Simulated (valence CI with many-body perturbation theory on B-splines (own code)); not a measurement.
## Hyperfine factors and g values of Pa¹⁹⁺

Calculated by relativistic CI+MBPT: four valence electrons over a frozen Dirac-Fock core [Xe] 4f14, a basis of 9 s, 9 p, 10 d, 8 f, 5 g, 3 h, 1 i functions for each j, with the one-electron correlation potential Σ1 (screened to all orders), the two-electron term Σ2, the three-electron term Σ3, Breit, model QED; selected single and double excitations, second order for the rest (own B-spline code, finite nucleus).

No measured levels were compared; by estimate terms of the open shell hold to 2 to 4 % of their energy, and close levels can change places. Only levels of the ground parity were solved; by the run's estimate the other parity begins above the list, which can be wrong where configurations are misplaced.

A/g_I is the dipole constant over the nuclear g factor μ/I (μ in nuclear magnetons, uniformly magnetised nucleus), B/Q the quadrupole constant per barn. Both hold the static response of the core; the bare values leave it out. Large factors of s and p1/2 electrons are usually good to 5 to 10 %; those of open d and f shells near neutrality can be off by tens of per cent, and small factors of p3/2, d and f electrons come from cancelling terms and can be off by a factor of two or in sign, in half-filled shells by more. B is blank for J = 1/2, where it vanishes, and for nearly pure S terms. Energies count from the lowest level. Levels with J = 0 are left out.

Levels are named by their leading jj configuration (3d3/2^4 stands for four electrons in 3d with j = 3/2), which in mixed levels can hold well under half, so a name can repeat and another be missing. Letters in brackets count levels of one name in rising energy.

| Level | E (eV) | g | A/g_I (MHz) | A/g_I bare | B/Q (MHz/b) | B/Q bare |
| --- | --- | --- | --- | --- | --- | --- |
| (5d3/2^3 5d5/2) J=1 | 7.345 | 1.499 | -2900 | -877 | 2240 | 1970 |
| (5d3/2^3 5d5/2) J=4 | 10.074 | 1.085 | 5740 | 6350 | -322 | -593 |
| (5d3/2^3 5d5/2) J=2 | 10.080 | 1.267 | 2440 | 3780 | 5870 | 5260 |
| (5d3/2^3 5d5/2) J=3 | 10.887 | 1.168 | 4500 | 5500 | 4260 | 3710 |
| (5d3/2^2 5d5/2^2) J=2 [a] | 17.078 | 1.203 | 1510 | 2180 | 4770 | 4360 |
| (5d3/2^2 5d5/2^2) J=4 [a] | 17.355 | 1.159 | 4190 | 5040 | -3380 | -3230 |
| (5d3/2^2 5d5/2^2) J=3 [a] | 17.618 | 1.148 | 3620 | 4290 | 1060 | 945 |
| (5d3/2^2 5d5/2^2) J=5 | 18.678 | 1.085 | 5280 | 5790 | 5890 | 5210 |
| (5d3/2^2 5d5/2^2) J=1 | 19.289 | 1.127 | 5680 | 6580 | 703 | 572 |
| (5d3/2^2 5d5/2^2) J=6 | 19.451 | 1.082 | 5610 | 6160 | 7210 | 6360 |
| (5d3/2^2 5d5/2^2) J=3 [b] | 20.248 | 1.096 | 5820 | 6530 | 1880 | 1690 |
| (5d3/2^2 5d5/2^2) J=4 [b] | 20.355 | 1.034 | 6320 | 6660 | -1960 | -1670 |
| (5d3/2^2 5d5/2^2) J=2 [b] | 20.539 | 1.095 | 5320 | 5900 | 2710 | 2410 |
| (5d3/2^2 5d5/2^2) J=2 [c] | 23.122 | 0.998 | 7740 | 8080 | -1130 | -1090 |
| (5d3/2^2 5d5/2^2) J=4 [c] | 23.848 | 1.214 | 3260 | 4350 | 11400 | 10300 |
| (5d3/2^2 5d5/2^2) J=2 [d] | 26.188 | 1.175 | 4480 | 5510 | -2970 | -2580 |
| (5d3/2 5d5/2^3) J=4 [a] | 27.047 | 1.138 | 3700 | 4310 | -5900 | -5400 |
| (5d3/2 5d5/2^3) J=3 [a] | 27.106 | 1.175 | 2620 | 3300 | 1180 | 1200 |
| (5d3/2 5d5/2^3) J=1 [a] | 28.117 | 0.937 | 6440 | 6050 | 2550 | 2210 |
| (5d3/2 5d5/2^3) J=5 | 28.367 | 1.145 | 4240 | 5000 | -4420 | -4030 |
| (5d3/2 5d5/2^3) J=6 | 28.663 | 1.082 | 5250 | 5730 | 9080 | 8310 |
| (5d3/2 5d5/2^3) J=2 [a] | 29.970 | 1.057 | 6070 | 6520 | 5450 | 4750 |
| (5d3/2 5d5/2^3) J=3 [b] | 30.411 | 1.092 | 5130 | 5670 | 2550 | 2500 |
| (5d3/2 5d5/2^3) J=1 [b] | 33.136 | 1.433 | -989 | 942 | -4290 | -3780 |
| (5d3/2 5d5/2^3) J=3 [c] | 33.183 | 1.063 | 5810 | 6250 | 9010 | 8000 |
| (5d3/2 5d5/2^3) J=4 [b] | 33.606 | 1.047 | 5990 | 6350 | 8890 | 8140 |
| (5d3/2 5d5/2^3) J=2 [b] | 34.217 | 1.122 | 4870 | 5580 | -10800 | -9690 |
| (5d5/2^4) J=4 | 38.266 | 1.163 | 3410 | 4140 | -7840 | -6950 |
| (5d5/2^4) J=2 | 40.431 | 1.073 | 4260 | 4480 | 4290 | 3780 |

Task: Take the isotope of mass number 231, with I = 3/2, μ = 1.99 μN and Q = -1.72 b. What is the hyperfine structure of (5d3/2^2 5d5/2^2) J=4 [a]?

Result: From the table A = 5560 MHz, B = 5810 MHz. Shifts from the centre of gravity in MHz: F = 5/2: -38800, F = 7/2: -23400, F = 9/2: 238, F = 11/2: 34800.

The calculation behind this took 2.7 min on one thread of Arm Neoverse V1. The host was shared with other jobs.
